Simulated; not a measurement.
Ideal-gas functions of CH4ClInO2, SMILES `O[CH2][In]([OH])[Cl]` at 500 K and 1 bar, from a frequency run at PBE0-D4/def2-TZVP.

Molar mass 198.31 g/mol, point group C1 (symmetry number 1), electronic degeneracy 1, moments of inertia 197.942, 257.027, 443.959 u Å². Harmonic wavenumbers (cm⁻¹, unscaled): 49, 64, 117, 127, 253, 329, 342, 392, 510, 622, 729, 837, 1084, 1158, 1236, 1386, 1478, 3035, 3143, 3813, 3871.

Use S(trans) = R[1.5 ln M + 2.5 ln T − 1.1517]; rotational temperatures θ = 24.2544 K / I; S(rot) = R[ln(√π/σ · √(T³/θAθBθC)) + 1.5]; for each mode x = 1.438777 ν̃/T, S = R[x/(eˣ − 1) − ln(1 − e⁻ˣ)] and H = RT x/(eˣ − 1); 1 cm⁻¹ = 0.0119627 kJ/mol; R = 8.31446 J/(mol·K).

**Question.** By hand: the entropy, in J/(mol·K).

**Answer.** Translation 185.6. Rotation: θ = 0.1225, 0.0944, 0.0546 K, giving 125.4. Vibration, mode by mode: 24.61, 22.39, 17.41, 16.73, 11.13, 9.07, 8.78, 7.74, 5.83, 4.50, 3.53, 2.76, 1.57, 1.33, 1.11, 0.78, 0.63, 0.01, 0.01, 0.00, 0.00, in all 139.9. Electronic 0.0. Sum 450.9 J/(mol·K).

**Question.** By hand: H − E and G − E in kJ/mol, counted from the electronic energy.

**Answer.** Zero-point energy ½ × 24575 × 0.0119627 = 147.0; thermal vibration 32.3; translation, rotation and pV give 4 RT = 16.6. H − E = 195.9 kJ/mol, and G − E = 195.9 − 500 × 450.9/1000 = -29.5 kJ/mol.

Vibration gives 31 % of the entropy, 81.1 J/(mol·K) of it from the modes under 150 cm⁻¹: soft modes count most, and the harmonic formula is weakest for them. The sum counts one conformer and one mirror image; others add a mixing term.

Wall-clock times of runs on this molecule (9 atoms): PBE0-D4/def2-TZVP relaxation, 86 s; PBE0-D4/def2-TZVP vibrational analysis, 2.4 min. They ran on 4 threads of Arm Neoverse V2. The hosts were shared with other jobs. The program was a development build.
